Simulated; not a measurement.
Reactions of `F[SiH](F)[SiH2]Cl`.

Computed with an electronic-structure code on PBE0-D4/def2-TZVP structures; ΔE is electronic, products minus reactants. CCSD(T)/CBS adds triple-zeta CCSD(T) − MP2 to the extrapolated MP2 energy (def2 sets, frozen cores). This one scheme is used for every species. Elements past krypton have def2 core potentials. For Mo, Se, W outer-core shells are correlated without core-valence functions, which leaves a few kJ/mol of doubt a bond. Scalar relativity is left out up to krypton. One conformer a species, not always the lowest.

| reaction | HF/CBS(def2) (kcal/mol) | CCSD/CBS(def2) (kcal/mol) | CCSD(T)/CBS(def2) (kcal/mol) |
| --- | --- | --- | --- |
| `F[SiH](F)[SiH2]Cl` + `N=C=O` → `O=C=N[SiH2]Cl` + `F[SiH2]F` | -33.2 | -27.9 | -27.2 |
| `F[SiH](F)[SiH2]Cl` + H₂Se → `F[SiH](F)[SeH]` + `[SiH3]Cl` | -20.2 | -19.4 | -19.3 |
| `F[SiH](F)[SiH2]Cl` + `C=C=N` → `C=C=N[SiH2]Cl` + `F[SiH2]F` | -25.9 | -21.8 | -21.5 |
| `F[SiH](F)[SiH2]Cl` + H₂ → `F[SiH](F)[SiH3]` + HCl | 13.5 | 15.4 | 16.1 |
| `F[SiH](F)[SiH2]Cl` + H–F → `F[SiH2][SiH](F)F` + HCl | -10.4 | -6.7 | -6.1 |
| `F[SiH](F)[SiH2]Cl` + H₂O → `O[SiH2][SiH](F)F` + HCl | 1.3 | 3.2 | 3.4 |
| `F[SiH](F)[SiH2]Cl` + `[CH3][W]([NH2])(=[S])=[S]` → `C[SiH2][SiH](F)F` + `[NH2][W](=[S])(=[S])[Cl]` | -7.2 | -8.8 | -10.1 |
| `F[SiH](F)[SiH2]Cl` + `OCN[SiH2]O` → `O[SiH](F)[SiH2]Cl` + `OCN[SiH2]F` | -3.1 | -3.3 | -3.3 |
| `F[SiH](F)[SiH2]Cl` + `O[SiH2]S` → `F[SiH](F)O[SiH2]S` + `[SiH3]Cl` | -44.6 | -38.3 | -37.3 |
| `F[SiH](F)[SiH2]Cl` + `C[O][Mo](=[O])([Cl])([O]C)[O]C` → `F[SiH](Cl)[SiH2]Cl` + `C[O][Mo](=[O])([F])([O]C)[O]C` | 8.7 | 11.2 | 12.3 |

Largest T1 diagnostic: 0.023, for `C[O][Mo](=[O])([Cl])([O]C)[O]C`.

Wall-clock times of runs on species here (2 to 18 atoms): PBE0-D4/def2-TZVP relaxation (27 runs), 0.15 to 94 s each on 2 to 4 threads, plus one NVIDIA H100 GPU for 2 of the runs; PBE0-D4/def2-TZVP vibrational analysis (20 runs), 0.15 s to 4.8 min each on 2 to 4 threads. They ran on various AMD EPYC, Arm Neoverse and Intel Xeon processors (where recorded). Some hosts and some GPUs were shared with other jobs. The program was a development build.
